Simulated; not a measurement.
A set of 12 reactions (group exchange), with CCSD(T)/CBS values in kJ/mol:

| reaction | ΔE |
| --- | --- |
| `[OH][Al]([Cl])[Cl]` + `CCCCl` → `[OH][AlH][Cl]` + `CCC(Cl)Cl` | 218.4 |
| `C[SiH2]CCCl` + `[F][ZnH]` → `[F][Zn][CH2]Cl` + `C[SiH2]C` | -16.4 |
| `[OH][Ga]([F])[CH2][SiH3]` + `C=CN(C)C` → `C[N](C)[Ga]([OH])[F]` + `C=CC[SiH3]` | -16.7 |
| `FBBr` + `Cl[SiH2]Br` → `Cl[SiH2]BBr` + `FBr` | 496.6 |
| `COB(O)O[SiH3]` + CH₄ → `COB(C)O[SiH3]` + H₂O | 108.5 |
| `O=C[SiH2][CH2][InH2]` + BH₃ → `B[SiH2]C=O` + `[CH3][InH2]` | 36.0 |
| `BCC(B)O` + CH₄ → `BC(O)CC` + BH₃ | 40.7 |
| `O[Si](O)(F)N[SiH2]F` + SiH₄ → `O[Si](O)(F)[SiH3]` + `N[SiH2]F` | 91.5 |
| `NC1=C(CCl)[SiH2]1` + `C[O][AlH2]` → `[AlH2][O]CCCl` + `NC1=C[SiH2]1` | 2.7 |
| `[CH3][GeH]([CH3])[SiH3]` + `[CH3][Al]([OH])[F]` → `[OH][Al]([F])[CH2][SiH3]` + `[CH3][GeH2][CH3]` | 7.6 |
| `BN(C)[SiH2]S` + SiH₄ → `BN(C)[SiH2][SiH3]` + H₂S | 58.4 |
| `CC#COC=S` + `C[SiH3]` → `CC#C[SiH2]C` + `OC=S` | -159.4 |

Isolated molecules relaxed with PBE0-D4/def2-TZVP; ΔE leaves out vibrations. CCSD(T)/CBS adds triple-zeta CCSD(T) − MP2 to the extrapolated MP2 energy (def2 sets, frozen cores). This one scheme is used for every species. DFT in def2-TZVPP. B3LYP here is the variant with VWN-RPA as its local correlation; programs differ in this. Elements past krypton have def2 core potentials. For Br, Ga, Ge, In outer-core shells are correlated without core-valence functions, which leaves a few kJ/mol of doubt a bond. Scalar relativity is left out up to krypton. One conformer a species, not always the lowest. Close contacts that the SMILES don't draw, and that count in the energies: O···B 1.67 Å in `BC(O)CC`.

Q: Give the mean, mean absolute and largest difference (level minus CCSD(T)/CBS, kJ/mol) for: r2SCAN-D4, PBE0-D4, ωB97M-V, PBE, r2SCAN, B3LYP, HF/def2-TZVPP, MP2/def2-TZVPP, CCSD(T)/def2-TZVPP, HF/def2-QZVPP, SCS-MP2/def2-QZVPP, HF/CBS(def2), MP2/CBS(def2), CCSD/CBS(def2). (An estimate is asked.)

A: the program gave:
| level | mean | mean absolute | largest |
| --- | --- | --- | --- |
| r2SCAN-D4 | 1.7 | 4.8 | -12.7 |
| PBE0-D4 | -0.4 | 7.1 | -12.8 |
| ωB97M-V | 1.5 | 3.1 | 6.5 |
| PBE | -4.6 | 12.7 | -30.2 |
| r2SCAN | 1.5 | 4.8 | -14.0 |
| B3LYP | 0.0 | 7.1 | -15.6 |
| HF/def2-TZVPP | 8.1 | 12.5 | 28.1 |
| MP2/def2-TZVPP | 3.6 | 5.5 | 22.1 |
| CCSD(T)/def2-TZVPP | 0.2 | 2.6 | 5.1 |
| HF/def2-QZVPP | 7.6 | 12.3 | 24.6 |
| SCS-MP2/def2-QZVPP | 1.8 | 4.1 | 7.7 |
| HF/CBS(def2) | 7.6 | 12.3 | 24.1 |
| MP2/CBS(def2) | 3.4 | 5.8 | 24.8 |
| CCSD/CBS(def2) | 0.8 | 1.9 | 4.7 |

The largest T1 diagnostic in the set is 0.018, for `[F][ZnH]` (customary mark 0.02).

CCSD(T)/CBS is a level of theory with its own doubt, and the functionals carry their triple-zeta basis error, so these figures describe this set and don't rank the functionals.

Wall times of runs on species here (2 to 15 atoms): PBE0-D4/def2-TZVPP single point (45 runs), 0.2 to 17 s each on 2 to 4 threads, plus one NVIDIA H100 GPU for 6 of the runs; B97M-V/def2-TZVPP single point (30 runs), 0.55 to 14 s each on 2 to 4 threads; wB97M-V/def2-TZVPP single point (45 runs), 0.55 to 21 s each on 2 to 4 threads, plus one NVIDIA H100 GPU for 6 of the runs; MP2/def2-QZVPP single point (32 runs), 3.4 to 50 s each on 2 to 4 threads, plus one NVIDIA H100 GPU for 6 of the runs; PBE0-D4/def2-TZVP relaxation (45 runs), 0.6 s to 2.4 min each on 2 to 4 threads, plus one NVIDIA H100 GPU for 6 of the runs; PBE0-D4/def2-TZVP vibrational analysis (30 runs), 0.8 s to 4.5 min each on 2 to 4 threads. They ran on various AMD EPYC, Arm Neoverse and Intel Xeon processors (where recorded). Some hosts and some GPUs were shared, so the times are rough. The program was a development build.
